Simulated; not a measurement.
The numbers below are computed, except where a source is named.
The flerovium ion Fl+, 113 electrons, occupied as [Rn] 5f14 6d10 7s1 7p2 (not the ground configuration). Level of theory: Dirac Kohn-Sham, PBE, spin-unpolarised, spherical densities, point nucleus; open shells fill j = l - 1/2 first (a radial shooting solver on a logarithmic mesh with Libxc functionals).

Normalised radial functions P(r) = r R(r) (large component), r in bohr:

r            5f7/2    7p1/2    7p3/2
0.0004402   0.0000   0.0111   0.0002
0.0006062   0.0000   0.0135   0.0004
0.0008415   0.0000   0.0165   0.0007
0.001159    0.0000   0.0204   0.0013
0.001596    0.0000   0.0253   0.0023
0.002198    0.0000   0.0316   0.0039
0.003051    0.0000   0.0399   0.0068
0.004202    0.0000   0.0501   0.0113
0.005786    0.0001   0.0623   0.0184
0.007968    0.0002   0.0757   0.0287
0.01106     0.0008   0.0875   0.0428
0.01523     0.0025   0.0909   0.0580
0.02098     0.0076   0.0764   0.0688
0.02889     0.0218   0.0335   0.0642
0.0401      0.0592  -0.0394   0.0302
0.05523     0.1426  -0.1086  -0.0317
0.07606     0.3026  -0.1113  -0.0874
0.1047      0.5400  -0.0011  -0.0718
0.1454      0.7589   0.1469   0.0409
0.2002      0.7063   0.1208   0.1268
0.2757      0.1741  -0.1142   0.0305
0.3797     -0.6854  -0.2237  -0.1539
0.5271     -1.3059   0.0582  -0.1103
0.726      -1.2398   0.3438   0.1627
0.9997     -0.7457   0.1620   0.2720
1.377      -0.2921  -0.3423   0.0200
1.911      -0.0689  -0.6924  -0.3797
2.632      -0.0096  -0.6618  -0.6006
3.625      -0.0006  -0.4063  -0.5518
4.991      0.0000  -0.1611  -0.3365
6.929      0.0000  -0.0347  -0.1224
9.542      0.0000  -0.0037  -0.0246

5f7/2: eigenvalue -100.65 eV, 1 radial node at r = 0.296 bohr, <r> = 0.683 bohr, 90 % of the charge inside 1.02 bohr. 7p1/2: eigenvalue -13.138 eV, 5 radial nodes at r = 0.0340, 0.105, 0.240, 0.502, 1.12 bohr, <r> = 2.56 bohr, 90 % of the charge inside 3.77 bohr. 7p3/2 (empty): eigenvalue -8.094 eV, 5 radial nodes at r = 0.0474, 0.131, 0.290, 0.606, 1.40 bohr, <r> = 3.44 bohr, 90 % of the charge inside 5.09 bohr.

Timing: the run behind this took 0.26 s on one thread (processor not recorded).
